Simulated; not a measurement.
Relaxation of (Me)3Zr-O-SiH3 (C3H12OSiZr) with RKS PBE0-D4/def2-SVP.

```sh
$ dft run in.yaml --threads 4 --pin off --events-out ev --progress --plain --max-ram 4787MiB
```

```yaml
crystal:
  periodic: [false, false, false]
  atoms:
    - {symbol: Zr, position_ang: [-0.224970, 0.187230, -0.260750]}
    - {symbol: C, position_ang: [0.770480, -1.407930, -1.469610]}
    - {symbol: C, position_ang: [-1.779740, 1.136300, -1.551440]}
    - {symbol: C, position_ang: [1.240580, 1.776250, 0.308530]}
    - {symbol: O, position_ang: [-1.099060, -0.570300, 1.327310]}
    - {symbol: Si, position_ang: [-0.237540, -1.339950, 2.425060]}
    - {symbol: H, position_ang: [1.734340, -1.699760, -1.013300]}
    - {symbol: H, position_ang: [0.973900, -1.135310, -2.519200]}
    - {symbol: H, position_ang: [0.132700, -2.312100, -1.485850]}
    - {symbol: H, position_ang: [-2.076910, 2.124550, -1.157120]}
    - {symbol: H, position_ang: [-2.688900, 0.509110, -1.591120]}
    - {symbol: H, position_ang: [-1.439740, 1.286330, -2.589200]}
    - {symbol: H, position_ang: [1.323500, 2.607710, -0.411950]}
    - {symbol: H, position_ang: [0.945950, 2.215220, 1.280370]}
    - {symbol: H, position_ang: [2.253630, 1.352670, 0.439520]}
    - {symbol: H, position_ang: [1.219760, -1.256650, 2.013070]}
    - {symbol: H, position_ang: [-0.408300, -0.717360, 3.749090]}
    - {symbol: H, position_ang: [-0.639680, -2.756010, 2.506580]}
basis:
  gaussian: {orbitals: def2-SVP}
hamiltonian: {xc: pbe0, dispersion: d4}
scf: {lower_state_search: "off"}
output: {orbitals: {seedname: orbitals}}
relax: {f_tol: 0.02, max_steps: 100}
```

It took 61 s on 4 threads of Arm Neoverse V2 on a shared host.

Positions (Å) and forces (eV/Å) at steps 1, 2, 3, 4, 5, 6, 7, 8, 9, 10, 11, 12, 13, 14, 16, 19 of 21:

```xyz
18
step=1 energy=-14497.7908 eV
Zr   -0.225    0.187   -0.261   -0.241    0.491   -0.719
C     0.770   -1.408   -1.470   -0.087    0.016    0.278
C    -1.780    1.136   -1.551    0.133   -0.144    0.185
C     1.241    1.776    0.309   -0.112   -0.242    0.136
O    -1.099   -0.570    1.327   -0.984    1.249   -1.948
Si   -0.238   -1.340    2.425    1.274   -1.177    1.708
H     1.734   -1.700   -1.013    0.023   -0.024   -0.003
H     0.974   -1.135   -2.519   -0.039    0.108   -0.028
H     0.133   -2.312   -1.486    0.026   -0.020   -0.011
H    -2.077    2.125   -1.157   -0.005    0.024    0.041
H    -2.689    0.509   -1.591   -0.014    0.000    0.021
H    -1.440    1.286   -2.589    0.086   -0.007   -0.083
H     1.323    2.608   -0.412   -0.077   -0.005   -0.093
H     0.946    2.215    1.280    0.041    0.029    0.010
H     2.254    1.353    0.440    0.017   -0.015    0.005
H     1.220   -1.257    2.013   -0.122   -0.040    0.082
H    -0.408   -0.717    3.749    0.073    0.151    0.381
H    -0.640   -2.756    2.507    0.006   -0.393    0.038
18
step=2 energy=-14497.9260 eV
Zr   -0.257    0.231   -0.323   -0.145   -0.384    0.672
C     0.760   -1.394   -1.424    0.081   -0.109   -0.080
C    -1.788    1.158   -1.591   -0.161    0.100   -0.131
C     1.221    1.740    0.322    0.120    0.118    0.091
O    -1.050   -0.570    1.297   -0.387    0.737   -1.194
Si   -0.234   -1.364    2.460    0.902   -0.581    0.775
H     1.753   -1.659   -1.011   -0.077    0.073   -0.022
H     0.914   -1.049   -2.465    0.019   -0.067   -0.028
H     0.168   -2.331   -1.468    0.025    0.123   -0.013
H    -2.070    2.153   -1.201   -0.019    0.020   -0.032
H    -2.707    0.545   -1.638    0.012    0.028   -0.019
H    -1.418    1.292   -2.623   -0.030    0.022   -0.054
H     1.236    2.545   -0.438    0.037    0.056    0.029
H     1.001    2.210    1.303   -0.006   -0.069   -0.168
H     2.246    1.322    0.385   -0.089    0.012   -0.038
H     1.230   -1.310    2.091   -0.077   -0.046    0.102
H    -0.385   -0.718    3.792   -0.097    0.016    0.073
H    -0.620   -2.801    2.533   -0.107   -0.049    0.039
18
step=3 energy=-14497.9854 eV
Zr   -0.270    0.231   -0.320   -0.113   -0.183    0.334
C     0.763   -1.370   -1.446    0.073   -0.051   -0.140
C    -1.791    1.172   -1.612   -0.125    0.054   -0.055
C     1.215    1.748    0.293    0.101    0.140    0.017
O    -1.016   -0.587    1.305    0.069    0.215   -0.397
Si   -0.221   -1.399    2.511    0.296   -0.210    0.291
H     1.760   -1.604   -1.026   -0.046    0.027   -0.020
H     0.911   -1.054   -2.499   -0.006   -0.046    0.088
H     0.185   -2.314   -1.464    0.024    0.064   -0.004
H    -2.058    2.181   -1.245   -0.003   -0.006   -0.020
H    -2.721    0.577   -1.647   -0.008    0.023   -0.021
H    -1.426    1.282   -2.652   -0.008   -0.008    0.020
H     1.225    2.581   -0.441    0.009   -0.059    0.073
H     1.016    2.188    1.291    0.009   -0.041   -0.106
H     2.237    1.319    0.323   -0.062    0.025   -0.015
H     1.250   -1.371    2.189   -0.076   -0.026    0.058
H    -0.412   -0.751    3.845   -0.071    0.016   -0.070
H    -0.647   -2.830    2.595   -0.063    0.067   -0.032
18
step=4 energy=-14498.0277 eV
Zr   -0.247    0.232   -0.333   -0.072   -0.058    0.117
C     0.793   -1.345   -1.494    0.001    0.009   -0.010
C    -1.817    1.165   -1.594   -0.021   -0.016    0.018
C     1.238    1.768    0.251    0.007    0.007   -0.003
O    -0.926   -0.604    1.298    0.132    0.048   -0.120
Si   -0.235   -1.430    2.567    0.086   -0.103    0.157
H     1.784   -1.582   -1.064   -0.011    0.004   -0.022
H     0.949   -1.019   -2.539    0.013   -0.020    0.002
H     0.211   -2.285   -1.521    0.018    0.019   -0.014
H    -2.058    2.187   -1.244   -0.010    0.002   -0.009
H    -2.757    0.584   -1.594   -0.020    0.019   -0.010
H    -1.478    1.247   -2.644    0.000   -0.007    0.015
H     1.233    2.600   -0.479    0.015    0.003    0.013
H     1.041    2.200    1.250    0.014   -0.004   -0.035
H     2.259    1.342    0.268   -0.014    0.022   -0.006
H     1.252   -1.473    2.361   -0.049   -0.005    0.019
H    -0.505   -0.750    3.871   -0.047    0.017   -0.072
H    -0.736   -2.837    2.639   -0.043    0.063   -0.041
18
step=5 energy=-14498.0585 eV
Zr   -0.221    0.234   -0.347   -0.042   -0.014    0.038
C     0.819   -1.320   -1.541   -0.017    0.026    0.020
C    -1.844    1.151   -1.563    0.001   -0.030    0.038
C     1.258    1.790    0.209   -0.021   -0.025   -0.024
O    -0.815   -0.624    1.293    0.191   -0.131    0.182
Si   -0.246   -1.464    2.627   -0.104    0.111   -0.146
H     1.807   -1.562   -1.108    0.017   -0.006   -0.008
H     0.983   -0.993   -2.584    0.014    0.011   -0.039
H     0.236   -2.258   -1.576    0.000   -0.011   -0.012
H    -2.064    2.184   -1.233    0.000   -0.009   -0.004
H    -2.796    0.590   -1.546    0.008    0.013    0.004
H    -1.516    1.209   -2.620   -0.005   -0.004    0.010
H     1.245    2.625   -0.516    0.007    0.026   -0.022
H     1.067    2.216    1.209    0.006    0.014    0.014
H     2.281    1.370    0.217    0.019    0.006   -0.004
H     1.251   -1.572    2.530   -0.134   -0.012    0.046
H    -0.607   -0.736    3.886    0.025   -0.047   -0.090
H    -0.838   -2.839    2.662    0.035    0.084   -0.006
18
step=6 energy=-14498.0763 eV
Zr   -0.186    0.231   -0.353   -0.027    0.057   -0.096
C     0.849   -1.296   -1.591   -0.031    0.024    0.051
C    -1.856    1.129   -1.525    0.020   -0.037    0.012
C     1.282    1.814    0.163   -0.035   -0.052   -0.013
O    -0.737   -0.638    1.289    0.201   -0.295    0.473
Si   -0.289   -1.485    2.673    0.056    0.159   -0.254
H     1.836   -1.550   -1.162    0.018   -0.009   -0.008
H     1.016   -0.951   -2.627    0.009    0.024   -0.039
H     0.263   -2.231   -1.644    0.002   -0.012   -0.012
H    -2.058    2.171   -1.208    0.005   -0.024   -0.001
H    -2.812    0.576   -1.469    0.033    0.018    0.012
H    -1.561    1.167   -2.594   -0.011   -0.008    0.049
H     1.253    2.646   -0.564   -0.003    0.023   -0.032
H     1.098    2.243    1.164    0.008    0.022    0.025
H     2.310    1.407    0.163    0.022    0.003   -0.003
H     1.210   -1.665    2.696   -0.239    0.044   -0.027
H    -0.693   -0.729    3.901   -0.016   -0.033   -0.110
H    -0.925   -2.839    2.687   -0.012    0.097   -0.027
18
step=7 energy=-14498.0887 eV
Zr   -0.133    0.222   -0.352   -0.045   -0.009    0.011
C     0.892   -1.264   -1.648   -0.018   -0.012    0.003
C    -1.858    1.089   -1.461   -0.040   -0.050   -0.081
C     1.317    1.840    0.110    0.003   -0.011   -0.003
O    -0.640   -0.661    1.299    0.240   -0.370    0.595
Si   -0.339   -1.511    2.729   -0.028    0.304   -0.481
H     1.883   -1.541   -1.243   -0.013    0.010   -0.019
H     1.048   -0.865   -2.669    0.004   -0.008    0.022
H     0.307   -2.199   -1.746    0.019    0.041   -0.007
H    -2.037    2.141   -1.162    0.005   -0.047   -0.013
H    -2.813    0.542   -1.334    0.114    0.065   -0.006
H    -1.624    1.095   -2.548   -0.034   -0.004    0.154
H     1.242    2.654   -0.637    0.004   -0.013    0.013
H     1.160    2.290    1.107    0.002    0.002   -0.023
H     2.356    1.458    0.082   -0.025    0.013   -0.010
H     1.154   -1.754    2.861   -0.429    0.048   -0.004
H    -0.839   -0.719    3.902    0.117   -0.044   -0.115
H    -1.076   -2.817    2.708    0.124    0.085   -0.038
18
step=8 energy=-14498.1015 eV
Zr   -0.086    0.204   -0.336   -0.172    0.115   -0.130
C     0.917   -1.246   -1.689    0.000   -0.037    0.004
C    -1.842    1.056   -1.406   -0.052   -0.062   -0.095
C     1.336    1.860    0.075    0.024   -0.010    0.022
O    -0.614   -0.671    1.311    0.175   -0.340    0.561
Si   -0.408   -1.515    2.755    0.202    0.241   -0.458
H     1.911   -1.540   -1.303   -0.012   -0.003   -0.025
H     1.066   -0.817   -2.699   -0.007   -0.005    0.060
H     0.325   -2.173   -1.811    0.029    0.035   -0.003
H    -2.013    2.112   -1.122    0.017   -0.043   -0.001
H    -2.791    0.510   -1.235    0.125    0.060   -0.006
H    -1.647    1.041   -2.501   -0.018   -0.002    0.150
H     1.234    2.663   -0.682   -0.007   -0.048    0.026
H     1.188    2.323    1.068    0.011    0.003   -0.019
H     2.381    1.498    0.033   -0.018    0.020   -0.003
H     1.064   -1.797    2.952   -0.266    0.043   -0.014
H    -0.889   -0.680    3.905   -0.028   -0.136   -0.125
H    -1.132   -2.827    2.686   -0.004    0.169    0.054
18
step=9 energy=-14498.1263 eV
Zr   -0.078    0.205   -0.334    0.284    0.017   -0.115
C     0.926   -1.230   -1.717   -0.015    0.002    0.005
C    -1.850    1.028   -1.362   -0.012   -0.010    0.033
C     1.346    1.876    0.049   -0.020   -0.007    0.004
O    -0.512   -0.691    1.323    0.007   -0.103    0.193
Si   -0.420   -1.519    2.766   -0.004    0.066   -0.123
H     1.919   -1.542   -1.342   -0.023    0.021    0.016
H     1.087   -0.774   -2.714   -0.016    0.019    0.035
H     0.339   -2.154   -1.878   -0.006    0.042    0.022
H    -2.006    2.086   -1.084   -0.030    0.033   -0.012
H    -2.790    0.484   -1.172   -0.048    0.003   -0.017
H    -1.649    0.995   -2.449   -0.040    0.010   -0.049
H     1.238    2.663   -0.722   -0.016   -0.034    0.002
H     1.218    2.366    1.032   -0.017   -0.031   -0.019
H     2.392    1.517    0.000   -0.020   -0.013   -0.007
H     1.009   -1.846    3.059   -0.003   -0.013    0.024
H    -0.965   -0.678    3.872   -0.011   -0.001    0.000
H    -1.202   -2.787    2.674   -0.013   -0.002    0.007
18
step=10 energy=-14498.1380 eV
Zr   -0.037    0.204   -0.339    0.008    0.002   -0.014
C     0.950   -1.211   -1.736    0.006    0.003    0.008
C    -1.857    1.003   -1.327   -0.017    0.022   -0.024
C     1.367    1.884    0.021    0.007   -0.001   -0.004
O    -0.424   -0.704    1.327    0.010   -0.021    0.037
Si   -0.440   -1.524    2.773    0.001    0.008   -0.012
H     1.932   -1.547   -1.356   -0.001   -0.001   -0.005
H     1.122   -0.730   -2.718    0.001    0.001   -0.003
H     0.339   -2.115   -1.913   -0.002    0.001   -0.008
H    -2.013    2.068   -1.067    0.003   -0.006    0.007
H    -2.796    0.468   -1.104    0.008   -0.011    0.019
H    -1.706    0.959   -2.423   -0.001   -0.005    0.004
H     1.237    2.662   -0.754   -0.002    0.005   -0.003
H     1.235    2.371    1.004    0.000    0.002   -0.001
H     2.415    1.535   -0.037   -0.002    0.003    0.000
H     0.956   -1.898    3.154   -0.009   -0.005    0.008
H    -1.020   -0.659    3.844   -0.005    0.001   -0.006
H    -1.260   -2.766    2.649   -0.004    0.006   -0.004
18
step=11 energy=-14498.1414 eV
Zr    0.020    0.196   -0.336   -0.086   -0.003    0.019
C     0.986   -1.182   -1.779    0.003   -0.033   -0.022
C    -1.856    0.960   -1.256   -0.033   -0.032   -0.082
C     1.395    1.907   -0.029    0.009    0.001   -0.012
O    -0.305   -0.727    1.339   -0.006   -0.073    0.141
Si   -0.485   -1.529    2.790    0.052    0.012   -0.047
H     1.955   -1.563   -1.404   -0.025    0.006   -0.028
H     1.181   -0.660   -2.737    0.002   -0.025    0.036
H     0.350   -2.060   -2.004    0.033    0.035    0.000
H    -2.005    2.031   -1.019    0.006   -0.031    0.007
H    -2.777    0.424   -0.956    0.080    0.038   -0.010
H    -1.778    0.884   -2.362    0.001   -0.005    0.125
H     1.235    2.671   -0.814    0.000   -0.010    0.012
H     1.271    2.404    0.949    0.005    0.015    0.008
H     2.449    1.577   -0.101    0.000    0.008    0.000
H     0.856   -1.976    3.303   -0.164    0.063   -0.073
H    -1.125   -0.630    3.801    0.059    0.003   -0.044
H    -1.367   -2.726    2.614    0.062    0.032   -0.032
18
step=12 energy=-14498.1443 eV
Zr    0.015    0.199   -0.340   -0.026   -0.048    0.088
C     0.985   -1.189   -1.774    0.002   -0.018   -0.019
C    -1.859    0.959   -1.257   -0.005   -0.004   -0.045
C     1.396    1.904   -0.017    0.001    0.003   -0.010
O    -0.323   -0.721    1.334    0.007    0.005   -0.008
Si   -0.488   -1.523    2.781    0.059    0.003   -0.012
H     1.952   -1.574   -1.401   -0.018    0.009   -0.008
H     1.184   -0.665   -2.729    0.004   -0.012    0.006
H     0.349   -2.064   -2.005    0.014    0.023    0.000
H    -2.008    2.030   -1.019    0.000   -0.013   -0.001
H    -2.775    0.422   -0.952    0.030    0.013   -0.001
H    -1.780    0.879   -2.360   -0.008    0.001    0.049
H     1.233    2.667   -0.803    0.005    0.010    0.001
H     1.274    2.404    0.960   -0.003    0.001   -0.001
H     2.450    1.576   -0.092   -0.004    0.001   -0.003
H     0.859   -1.958    3.275   -0.088    0.019   -0.023
H    -1.110   -0.618    3.796    0.010   -0.020   -0.019
H    -1.356   -2.727    2.600    0.020    0.026    0.006
18
step=13 energy=-14498.1457 eV
Zr    0.025    0.197   -0.338    0.001    0.006   -0.011
C     0.990   -1.186   -1.781    0.001    0.001    0.001
C    -1.856    0.950   -1.244    0.000   -0.002    0.005
C     1.398    1.911   -0.025    0.002    0.001    0.001
O    -0.304   -0.721    1.336   -0.001   -0.012    0.024
Si   -0.494   -1.521    2.780   -0.003    0.003   -0.005
H     1.948   -1.587   -1.403    0.001   -0.002   -0.001
H     1.204   -0.658   -2.730    0.002    0.002   -0.002
H     0.345   -2.051   -2.026   -0.001    0.000   -0.003
H    -2.004    2.022   -1.013    0.001    0.000    0.000
H    -2.764    0.412   -0.919   -0.001    0.000    0.002
H    -1.794    0.859   -2.346   -0.001   -0.002   -0.002
H     1.231    2.678   -0.806   -0.001    0.000   -0.001
H     1.278    2.406    0.955    0.001    0.001   -0.001
H     2.453    1.586   -0.104    0.001    0.002   -0.002
H     0.836   -1.969    3.291   -0.001   -0.001    0.001
H    -1.121   -0.612    3.786    0.000    0.000   -0.003
H    -1.370   -2.715    2.589    0.000    0.003   -0.002
18
step=14 energy=-14498.1465 eV
Zr    0.047    0.195   -0.336   -0.007   -0.001   -0.018
C     1.004   -1.178   -1.796   -0.001   -0.013   -0.007
C    -1.857    0.926   -1.212   -0.008   -0.015    0.007
C     1.410    1.921   -0.040    0.000    0.003    0.002
O    -0.264   -0.724    1.339   -0.010   -0.039    0.068
Si   -0.514   -1.518    2.779    0.014    0.020   -0.040
H     1.948   -1.610   -1.416   -0.018    0.007   -0.010
H     1.243   -0.630   -2.729    0.000   -0.010    0.017
H     0.343   -2.021   -2.071    0.016    0.022    0.004
H    -2.000    2.002   -0.997   -0.003    0.004   -0.004
H    -2.757    0.394   -0.854    0.027    0.013   -0.008
H    -1.823    0.814   -2.314   -0.004    0.002    0.005
H     1.226    2.686   -0.820    0.001   -0.001    0.002
H     1.298    2.417    0.940    0.001    0.000   -0.004
H     2.467    1.607   -0.133   -0.006    0.001   -0.003
H     0.790   -1.992    3.331    0.000    0.000   -0.003
H    -1.152   -0.594    3.765   -0.004    0.000   -0.005
H    -1.408   -2.695    2.563    0.000    0.008   -0.002
18
step=16 energy=-14498.1469 eV
Zr    0.056    0.192   -0.331    0.007    0.009   -0.028
C     1.009   -1.172   -1.800    0.008   -0.017   -0.013
C    -1.853    0.915   -1.200   -0.013   -0.002    0.000
C     1.410    1.928   -0.049    0.002    0.001    0.002
O    -0.245   -0.728    1.346   -0.006   -0.015    0.029
Si   -0.521   -1.518    2.782   -0.002    0.007   -0.019
H     1.934   -1.640   -1.413   -0.018    0.007   -0.006
H     1.284   -0.608   -2.713   -0.004   -0.009    0.019
H     0.332   -1.990   -2.112    0.014    0.021    0.008
H    -1.991    1.995   -1.005    0.001   -0.003   -0.001
H    -2.748    0.393   -0.817    0.006    0.006   -0.004
H    -1.837    0.780   -2.299    0.004   -0.001    0.009
H     1.208    2.692   -0.824    0.000   -0.002    0.003
H     1.312    2.421    0.934    0.001   -0.002   -0.003
H     2.468    1.621   -0.160   -0.005    0.001    0.000
H     0.770   -2.008    3.350    0.006   -0.001    0.003
H    -1.162   -0.588    3.759    0.000    0.001    0.002
H    -1.426   -2.685    2.554   -0.001    0.000    0.001
18
step=19 energy=-14498.1474 eV
Zr    0.052    0.194   -0.330   -0.006   -0.012    0.018
C     1.012   -1.169   -1.795   -0.001   -0.003    0.003
C    -1.857    0.908   -1.206    0.000   -0.001   -0.002
C     1.402    1.932   -0.050    0.000    0.004    0.000
O    -0.245   -0.727    1.350    0.003    0.022   -0.037
Si   -0.514   -1.519    2.784    0.004   -0.012    0.023
H     1.882   -1.706   -1.376   -0.006    0.000   -0.007
H     1.370   -0.588   -2.667    0.001   -0.005    0.002
H     0.304   -1.930   -2.174    0.008    0.005    0.001
H    -1.977    1.997   -1.051   -0.002   -0.002    0.000
H    -2.757    0.414   -0.801    0.005    0.003   -0.003
H    -1.845    0.733   -2.299   -0.003    0.000    0.005
H     1.173    2.712   -0.802    0.001    0.000    0.002
H     1.332    2.403    0.946    0.001   -0.001   -0.002
H     2.456    1.632   -0.201   -0.001    0.001    0.001
H     0.780   -2.017    3.341   -0.010    0.003   -0.004
H    -1.143   -0.589    3.769    0.003   -0.002   -0.002
H    -1.427   -2.681    2.561    0.001    0.002    0.001
```

In the def2 sets Zr takes a core potential; there is no spin–orbit coupling. The relaxation made no stability test and no search for a lower SCF solution.
